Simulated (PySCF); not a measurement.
Ranking problems on computed properties.

Each SMILES stands for a single optimised conformer of the isolated species, non-relativistic unless stated. Electronic properties by PySCF.

The conformers computed, where there is a choice (atom-mapped SMILES and torsion angles):
- `[CH:1]#[C:2][CH2:3][NH:4][SiH2:5][C:6]([F:7])([F:8])[F:9]`: C2–C3–N4–Si5 -86°, C3–N4–Si5–C6 -173°, N4–Si5–C6–F7 -167°
- `[CH3:1][O:2][C@H:3]([F:4])[CH2:5][O:6][CH:7]([F:8])[F:9]`: C1–O2–C3–F4 -67°, O2–C3–C5–O6 -163°, C3–C5–O6–C7 -83°, C5–O6–C7–F8 -74°
- `[CH2:1]=[CH:2][c:3]1[cH:4][cH:5][o:6][c:7]1[C:8](=[O:9])[F:10]`: C1–C2–C3–C4 0°, O6–C7–C8–O9 180°
- `[CH2:1]=[CH:2][CH2:3][C:4]1=[CH:5][CH2:6][CH:7]=[CH:8]1`: C1–C2–C3–C4 121°, C2–C3–C4–C5 111°
- `[CH3:1][CH2:2][O:3][SiH2:4][PH3+:5]`: C1–C2–O3–Si4 180°, C2–O3–Si4–P5 180°
- `[CH3:1][CH2:2][CH2:3][PH+:4]([CH3:5])[CH3:6]`: C1–C2–C3–P4 -56°, C2–C3–P4–C5 -52°
- `[CH:1]#[C:2][CH2:3][CH2:4][C:5](=[CH2:6])[CH:7]=[CH2:8]`: C2–C3–C4–C5 -179°, C3–C4–C5–C6 100°, C4–C5–C7–C8 -3°

Question: Rank by HOMO energy, lowest first (PBE0/def2-SVPD at GFN2-xTB geometries).
A. `C=Cc1ccoc1C(=O)F`
B. `ClC1C(=O)OC(=O)C=1Cl`
C. `C#CCN[SiH2]C(F)(F)F`
D. `C=CC#CC1CCC1`
E. `CO[C@H](F)COC(F)F`
F. `C=CCC1=CCC=C1`
G. `C#Cc1cpcs1`
H. `C1=CC2([C@@H](C)C2)C=C1`

Answer: E (-8.92 eV), B (-8.75 eV), C (-7.64 eV), A (-7.30 eV), G (-6.86 eV), D (-6.65 eV), F (-6.27 eV), H (-6.12 eV).

Question: Rank by electronic spatial extent ⟨r²⟩ about the centre of nuclear charge, lowest first (PBE0/def2-SVPD at GFN2-xTB geometries).
A. `CO[C@H](F)COC(F)F`
B. `CCO[SiH2][PH3+]`
C. `[PH+](C)(C)CCC`
D. `C=CCC1=CCC=C1`

Answer: C (933 bohr²), B (1018 bohr²), D (1131 bohr²), A (1601 bohr²).

Question: Rank by lowest singlet excitation, highest first (TDDFT PBE0/def2-SVPD at GFN2-xTB geometries).
A. `C=CC#CC1CCC1`
B. `C[C@H]1CC12C=CC=C2`
C. `C=C(C=C)CCC#C`
D. `CCC[PH+](C)C`
E. `C#CC1=CP=CS1`
F. `O=C1OC(=O)C(Cl)=C1Cl`
G. `CO[C@H](F)COC(F)F`

Answer: D (8.68 eV), G (8.22 eV), C (5.63 eV), A (5.07 eV), B (4.78 eV), E (4.46 eV), F (4.00 eV).

Question: By how much do the two ends of that ranking differ?

Answer: By 4.68 eV, between `CCC[PH+](C)C` and `O=C1OC(=O)C(Cl)=C1Cl`.

Question: Rank by lowest triplet excitation (Tamm–Dancoff), highest first (TDA PBE0/def2-SVPD at GFN2-xTB geometries).
A. `C#Cc1scpc1`
B. `CCO[SiH2][PH3+]`
C. `C=CC#CC1CCC1`
D. `C#CCN[SiH2]C(F)(F)F`
E. `CCC[PH+](C)C`
F. `CO[C@H](F)COC(F)F`

Answer: E (8.39 eV), F (8.00 eV), B (5.67 eV), D (5.34 eV), C (3.37 eV), A (2.83 eV).

Question: By how much do the two ends of that ranking differ?

Answer: By 5.56 eV, between `CCC[PH+](C)C` and `C#Cc1cpcs1`.

Question: Rank by dipole moment, lowest first (PBE0/def2-SVPD at GFN2-xTB geometries).
A. `C#CCCC(=C)C=C`
B. `C=CCC1=CCC=C1`
C. `C#Cc1cpcs1`
D. `FC(F)(F)[SiH2]NCC#C`
E. `C[C@H]1CC12C=CC=C2`
F. `CO[C@H](F)COC(F)F`
G. `C(F)(=O)c1c(C=C)cco1`

Answer: B (0.53 D), A (0.69 D), C (0.84 D), E (1.29 D), D (3.02 D), F (3.80 D), G (4.72 D).

Question: Give the two extremes of that set in atomic units.

Answer: `C=CCC1=CCC=C1`: 0.21 au; `C=Cc1ccoc1C(=O)F`: 1.86 au.

Question: Rank by HOMO–LUMO gap, lowest first (PBE0/def2-SVPD at GFN2-xTB geometries).
A. `C#CCCC(=C)C=C`
B. `CCO[SiH2][PH3+]`
C. `C=CC#CC1CCC1`
D. `C=CCC1=CCC=C1`

Answer: D (5.74 eV), A (5.87 eV), C (6.00 eV), B (7.09 eV).

Question: By how much do the two ends of that ranking differ?

Answer: By 1.35 eV, between `CCO[SiH2][PH3+]` and `C=CCC1=CCC=C1`.

Time and hardware: 11 timed runs behind this (TDDFT PBE0/def2-SVPD; inputs of 9 to 20 atoms) took 24 s to 3.4 min of wall time each (median 58 s), on one thread of various Arm Neoverse and Intel Xeon processors (where recorded). Some hosts were shared, so the times are rough.
